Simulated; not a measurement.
Harmonic frequencies (cm⁻¹) at PBE0-D4/def2-TZVP from the program: 240, 272, 348, 462, 485, 729, 878, 900, 1076, 1464, 1996, 3166.

Q: Which molecule is it?
A. `C#CBP`
B. `Br[C]1=[CH][AlH]1`
C. `FC1([SiH3])BO1`
D. `N=C=[CH][GaH2]`

A: B.

Wall-clock times of runs on species here: PBE0-D4/def2-TZVP vibrational analysis (4 runs), 94 s to 2.8 min each. They ran on 2 threads of Arm Neoverse V1 or Arm Neoverse V2. Shared hosts; development build.
